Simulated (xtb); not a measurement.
xtb input (GFN2-xTB):

```bash
xtb mol.xyz --gfn 2 --sp --chrg -1 --uhf 0
```
mol.xyz:
```
3

B     -0.61802600     0.41469115     0.02416884
F      0.52723220    -0.20936331    -0.00695393
H     -1.65495985    -0.18918598    -0.05825890
```

Output:

```
-----------------------------------------------------------
     |                   =====================                   |
     |                           x T B                           |
     |                   =====================                   |
     |                         S. Grimme                         |
     |          Mulliken Center for Theoretical Chemistry        |
     |                    University of Bonn                     |
      -----------------------------------------------------------

   xtb is free software: you can redistribute it and/or modify it under
   the terms of the GNU Lesser General Public License as published by
   the Free Software Foundation, either version 3 of the License, or
   (at your option) any later version.

   xtb is distributed in the hope that it will be useful,
   but WITHOUT ANY WARRANTY; without even the implied warranty of
   MERCHANTABILITY or FITNESS FOR A PARTICULAR PURPOSE.  See the
   GNU Lesser General Public License for more details.

   Cite this work as:
   * C. Bannwarth, E. Caldeweyher, S. Ehlert, A. Hansen, P. Pracht,
     J. Seibert, S. Spicher, S. Grimme, WIREs Comput. Mol. Sci., 2020, 11,
     e01493. DOI: 10.1002/wcms.1493

   for GFN2-xTB:
   * C. Bannwarth, S. Ehlert and S. Grimme., J. Chem. Theory Comput., 2019,
     15, 1652-1671. DOI: 10.1021/acs.jctc.8b01176
   for GFN1-xTB:
   * S. Grimme, C. Bannwarth, P. Shushkov, J. Chem. Theory Comput., 2017,
     13, 1989-2009. DOI: 10.1021/acs.jctc.7b00118
   for GFN0-xTB:
   * P. Pracht, E. Caldeweyher, S. Ehlert, S. Grimme, ChemRxiv, 2019, preprint.
     DOI: 10.26434/chemrxiv.8326202.v1
   for GFN-FF:
   * S. Spicher and S. Grimme, Angew. Chem. Int. Ed., 2020, 59, 15665-15673.
     DOI: 10.1002/anie.202004239

   for ALPB and GBSA implicit solvation:
   * S. Ehlert, M. Stahn, S. Spicher, S. Grimme, J. Chem. Theory Comput.,
     2021, 17, 4250-4261. DOI: 10.1021/acs.jctc.1c00471

   for ddCOSMO and CPCM-X implicit solvation:
   * M. Stahn, S. Ehlert, S. Grimme, J. Phys. Chem. A,
     2023, XX, XXXX-XXXX. DOI: 10.1021/acs.jpca.3c04382

   for DFT-D4:
   * E. Caldeweyher, C. Bannwarth and S. Grimme, J. Chem. Phys., 2017,
     147, 034112. DOI: 10.1063/1.4993215
   * E. Caldeweyher, S. Ehlert, A. Hansen, H. Neugebauer, S. Spicher,
     C. Bannwarth and S. Grimme, J. Chem. Phys., 2019, 150, 154122.
     DOI: 10.1063/1.5090222
   * E. Caldeweyher, J.-M. Mewes, S. Ehlert and S. Grimme, Phys. Chem. Chem. Phys.
     2020, 22, 8499-8512. DOI: 10.1039/D0CP00502A

   for sTDA-xTB:
   * S. Grimme and C. Bannwarth, J. Chem. Phys., 2016, 145, 054103.
     DOI: 10.1063/1.4959605

   in the mass-spec context:
   * V. Asgeirsson, C. Bauer and S. Grimme, Chem. Sci., 2017, 8, 4879.
     DOI: 10.1039/c7sc00601b
   * J. Koopman and S. Grimme, ACS Omega 2019, 4, 12, 15120-15133.
     DOI: 10.1021/acsomega.9b02011

   for metadynamics refer to:
   * S. Grimme, J. Chem. Theory Comput., 2019, 155, 2847-2862
     DOI: 10.1021/acs.jctc.9b00143

   for SPH calculations refer to:
   * S. Spicher and S. Grimme, J. Chem. Theory Comput., 2021, 17, 1701-1714
     DOI: 10.1021/acs.jctc.0c01306

   for ONIOM refer to:
   * C. Plett, A. Katbashev, S. Ehlert, S. Grimme, M. Bursch,
     Phys. Chem. Chem. Phys., 2023, 25, 17860-17868. DOI: 10.1039/D3CP02178E

   for DIPRO refer to:
   * J. Kohn, N. Gildemeister, S. Grimme, D. Fazzi, A. Hansen,
     J. Chem. Phys., 2023, just accepted.

   for PTB refer to:
   * S. Grimme, M. Mueller, A. Hansen, J. Chem. Phys., 2023, 158, 124111.
     DOI: 10.1063/5.0137838

   with help from (in alphabetical order)
   P. Atkinson, C. Bannwarth, F. Bohle, G. Brandenburg, E. Caldeweyher
   M. Checinski, S. Dohm, S. Ehlert, S. Ehrlich, I. Gerasimov, C. Hölzer
   A. Katbashev, J. Kohn, J. Koopman, C. Lavigne, S. Lehtola, F. März, M. Müller,
   F. Musil, H. Neugebauer, J. Pisarek, C. Plett, P. Pracht, F. Pultar,
   J. Seibert, P. Shushkov, S. Spicher, M. Stahn, M. Steiner, T. Strunk,
   J. Stückrath, T. Rose, and J. Unsleber

   ID    Z sym.   atoms
    1    5 B      1
    2    9 F      2
    3    1 H      3

           -------------------------------------------------
          |                Calculation Setup                |
           -------------------------------------------------

           -------------------------------------------------
          |                 G F N 2 - x T B                 |
           -------------------------------------------------

        Reference                      10.1021/acs.jctc.8b01176
      * Hamiltonian:
        H0-scaling (s, p, d)           1.850000    2.230000    2.230000
        zeta-weighting                 0.500000
      * Dispersion:
        s8                             2.700000
        a1                             0.520000
        a2                             5.000000
        s9                             5.000000
      * Repulsion:
        kExp                           1.500000    1.000000
        rExp                           1.000000
      * Coulomb:
        alpha                          2.000000
        third order                    shell-resolved
        anisotropic                    true
        a3                             3.000000
        a5                             4.000000
        cn-shift                       1.200000
        cn-exp                         4.000000
        max-rad                        5.000000

          ...................................................
          :                      SETUP                      :
          :.................................................:
          :  # basis functions                   9          :
          :  # atomic orbitals                   9          :
          :  # shells                            5          :
          :  # electrons                        12          :
          :  max. iterations                   250          :
          :  Hamiltonian                  GFN2-xTB          :
          :  restarted?                      false          :
          :  GBSA solvation                  false          :
          :  PC potential                    false          :
          :  electronic temp.          300.0000000     K    :
          :  accuracy                    1.0000000          :
          :  -> integral cutoff          0.2500000E+02      :
          :  -> integral neglect         0.1000000E-07      :
          :  -> SCF convergence          0.1000000E-05 Eh   :
          :  -> wf. convergence          0.1000000E-03 e    :
          :  Broyden damping             0.4000000          :
          :  net charge                         -1          :
          :  unpaired electrons                  0          :
          ...................................................

 iter      E             dE          RMSdq      gap      omega  full diag
   1     -6.5268719 -0.652687E+01  0.170E+01    1.74       0.0  T
   2     -6.5413755 -0.145036E-01  0.105E+01    1.61       1.0  T
   3     -6.5440808 -0.270533E-02  0.168E+00    2.08       1.0  T
   4     -6.5454296 -0.134876E-02  0.711E-01    2.04       1.0  T
   5     -6.5455110 -0.814253E-04  0.270E-01    2.09       1.0  T
   6     -6.5455288 -0.178098E-04  0.297E-02    2.07       1.9  T
   7     -6.5455284  0.403792E-06  0.254E-02    2.07       2.3  T
   8     -6.5455288 -0.426327E-06  0.212E-03    2.07      27.2  T
   9     -6.5455288 -0.124264E-08  0.297E-04    2.07     194.3  T
  10     -6.5455288 -0.540528E-10  0.106E-04    2.07     543.0  T

   *** convergence criteria satisfied after 10 iterations ***

         #    Occupation            Energy/Eh            Energy/eV
      -------------------------------------------------------------
         1        2.0000           -0.4565550             -12.4235
         2        2.0000           -0.1883852              -5.1262
         3        2.0000           -0.1736898              -4.7263
         4        2.0000           -0.1723795              -4.6907
         5        2.0000           -0.1263039              -3.4369
         6        2.0000            0.1024541               2.7879 (HOMO)
         7                          0.1786441               4.8612 (LUMO)
         8                          0.6719492              18.2847
         9                          0.8484902              23.0886
      -------------------------------------------------------------
                  HL-Gap            0.0761900 Eh            2.0732 eV
             Fermi-level            0.1405491 Eh            3.8245 eV

 SCC (total)                   0 d,  0 h,  0 min,  0.002 sec
 SCC setup                      ...        0 min,  0.000 sec (  3.953%)
 Dispersion                     ...        0 min,  0.000 sec (  1.087%)
 classical contributions        ...        0 min,  0.000 sec (  0.747%)
 integral evaluation            ...        0 min,  0.000 sec (  8.052%)
 iterations                     ...        0 min,  0.001 sec ( 67.603%)
 molecular gradient             ...        0 min,  0.000 sec ( 12.282%)
 printout                       ...        0 min,  0.000 sec (  5.178%)

         :::::::::::::::::::::::::::::::::::::::::::::::::::::
         ::                     SUMMARY                     ::
         :::::::::::::::::::::::::::::::::::::::::::::::::::::
         :: total energy              -6.519062892886 Eh    ::
         :: gradient norm              0.197577635225 Eh/a0 ::
         :: HOMO-LUMO gap              2.073236124923 eV    ::
         ::.................................................::
         :: SCC energy                -6.545528816801 Eh    ::
         :: -> isotropic ES            0.211183117966 Eh    ::
         :: -> anisotropic ES         -0.004619226685 Eh    ::
         :: -> anisotropic XC         -0.011972612463 Eh    ::
         :: -> dispersion             -0.001551608240 Eh    ::
         :: repulsion energy           0.026465923915 Eh    ::
         :: add. restraining           0.000000000000 Eh    ::
         :: total charge              -1.000000000000 e     ::
         :::::::::::::::::::::::::::::::::::::::::::::::::::::

           -------------------------------------------------
          |                Property Printout                |
           -------------------------------------------------

    * Orbital Energies and Occupations

         #    Occupation            Energy/Eh            Energy/eV
      -------------------------------------------------------------
         1        2.0000           -0.4565550             -12.4235
         2        2.0000           -0.1883852              -5.1262
         3        2.0000           -0.1736898              -4.7263
         4        2.0000           -0.1723795              -4.6907
         5        2.0000           -0.1263039              -3.4369
         6        2.0000            0.1024541               2.7879 (HOMO)
         7                          0.1786441               4.8612 (LUMO)
         8                          0.6719492              18.2847
         9                          0.8484902              23.0886
      -------------------------------------------------------------
                  HL-Gap            0.0761900 Eh            2.0732 eV
             Fermi-level            0.1405491 Eh            3.8245 eV

     #   Z          covCN         q      C6AA      α(0)
     1   5 B        1.647    -0.027    46.678    14.398
     2   9 F        0.722    -0.509    14.982     4.571
     3   1 H        0.925    -0.465    87.787    14.652

 Mol. C6AA /au·bohr⁶  :        391.201367
 Mol. C8AA /au·bohr⁸  :       8154.846885
 Mol. α(0) /au        :         33.621007

Wiberg/Mayer (AO) data.
largest (>0.10) Wiberg bond orders for each atom

 ---------------------------------------------------------------------------
     #   Z sym  total        # sym  WBO       # sym  WBO       # sym  WBO
Note: The following floating-point exceptions are signalling: IEEE_DENORMAL
normal termination of xtb
 ---------------------------------------------------------------------------
     1   5 B    1.599 --     2 F    0.826     3 H    0.773
     2   9 F    0.836 --     1 B    0.826
     3   1 H    0.784 --     1 B    0.773
 ---------------------------------------------------------------------------

Topologies differ in total number of bonds
Writing topology from bond orders to xtbtopo.mol

molecular dipole:
                 x           y           z       tot (Debye)
 q only:        0.977       0.346       0.057
   full:        1.004      -0.895      -0.060       3.421
molecular quadrupole (traceless):
                xx          xy          yy          xz          yz          zz
 q only:       -5.004      -0.442       2.390      -0.228      -0.033       2.614
  q+dip:       -4.071       2.373       0.354       0.034      -0.263       3.718
   full:       -4.100       2.141      -0.981      -0.023      -0.526       5.081

           -------------------------------------------------
          | TOTAL ENERGY               -6.519062892886 Eh   |
          | GRADIENT NORM               0.197577635225 Eh/α |
          | HOMO-LUMO GAP               2.073236124923 eV   |
           -------------------------------------------------

------------------------------------------------------------------------
------------------------------------------------------------------------
 total:
 SCF:
```
